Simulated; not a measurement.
`[SH][In]([SH])[SH]` + `F/C(Br)=C\[SiH3]` → `[SH][In]([SH])[Br]` + `F/C(S)=C\[SiH3]`  (redistribution)

Computed with an electronic-structure code on PBE0-D4/def2-TZVP structures; ΔE is electronic, products minus reactants. CCSD(T)/CBS adds triple-zeta CCSD(T) − MP2 to the extrapolated MP2 energy (def2 sets, frozen cores). Double bonds are as drawn, so ΔE can hold a change between cis and trans. DFT in def2-TZVPP. B3LYP here is the variant with VWN-RPA as its local correlation; programs differ in this. HSE06 is defined as in plane-wave codes. Elements past krypton have def2 core potentials. For Br, In outer-core shells are correlated without core-valence functions, which leaves a few kJ/mol of doubt a bond. Scalar relativity is left out up to krypton. One conformer a species, not always the lowest.

```json
{"level": "PBE-D4", "ΔE (kJ/mol)": "-58.3", "difference from CCSD(T)/CBS": "4.5"}
{"level": "r2SCAN-D4", "ΔE (kJ/mol)": "-63.5", "difference from CCSD(T)/CBS": "-0.7"}
{"level": "PBE0-D4", "ΔE (kJ/mol)": "-63.5", "difference from CCSD(T)/CBS": "-0.7"}
{"level": "r2SCANh-D4", "ΔE (kJ/mol)": "-64.8", "difference from CCSD(T)/CBS": "-2.0"}
{"level": "HSE06-D4", "ΔE (kJ/mol)": "-63.5", "difference from CCSD(T)/CBS": "-0.7"}
{"level": "ωB97M-V", "ΔE (kJ/mol)": "-63.7", "difference from CCSD(T)/CBS": "-0.9"}
{"level": "B2PLYP", "ΔE (kJ/mol)": "-62.8", "difference from CCSD(T)/CBS": "0.0"}
{"level": "PBE", "ΔE (kJ/mol)": "-58.5", "difference from CCSD(T)/CBS": "4.3"}
{"level": "BLYP", "ΔE (kJ/mol)": "-59.9", "difference from CCSD(T)/CBS": "2.9"}
{"level": "B3LYP", "ΔE (kJ/mol)": "-64.3", "difference from CCSD(T)/CBS": "-1.5"}
{"level": "r2SCAN0", "ΔE (kJ/mol)": "-67.0", "difference from CCSD(T)/CBS": "-4.2"}
{"level": "HSE06", "ΔE (kJ/mol)": "-63.7", "difference from CCSD(T)/CBS": "-0.9"}
{"level": "RPA@PBE/def2-TZVPP", "ΔE (kJ/mol)": "-54.6", "difference from CCSD(T)/CBS": "8.2"}
{"level": "HF/def2-SVP", "ΔE (kJ/mol)": "-79.8", "difference from CCSD(T)/CBS": "-17.0"}
{"level": "CCSD/def2-TZVPP", "ΔE (kJ/mol)": "-60.5", "difference from CCSD(T)/CBS": "2.3"}
{"level": "HF/def2-QZVPP", "ΔE (kJ/mol)": "-79.5", "difference from CCSD(T)/CBS": "-16.7"}
{"level": "CCSD(T)/CBS", "ΔE (kJ/mol)": "-62.8", "difference from CCSD(T)/CBS": "0"}
```

Largest T1 diagnostic among the species: 0.014.

From BLYP to BHLYP (50 % exact exchange), in def2-TZVPP and without D4, ΔE moves by −11.2 kJ/mol. At CCSD(T), def2-SVP lies −9.0 kJ/mol from the extrapolated value and def2-TZVPP +4.7 kJ/mol.

CCSD(T)/CBS has its own doubt, a few kJ/mol and more with outer-core shells, so smaller differences from it don't rank the levels.

Wall-clock times of runs on species here (6 to 10 atoms): PBE-D4/def2-TZVPP single point (4 runs), 1.4 to 2.6 s each; r2SCAN-D4/def2-TZVPP single point (4 runs), 2.5 to 5.5 s each; r2SCANh-D4/def2-TZVPP single point (4 runs), 2.9 to 6.5 s each; wB97M-V/def2-TZVPP single point (4 runs), 6.5 to 12 s each; PBE0-D4/def2-TZVP relaxation (4 runs), 11 to 93 s each; PBE0-D4/def2-TZVP vibrational analysis (4 runs), 69 s to 2.9 min each. They ran on 4 threads of Intel Xeon Platinum 8488C (where recorded). Some hosts were shared, and the program was a development build.
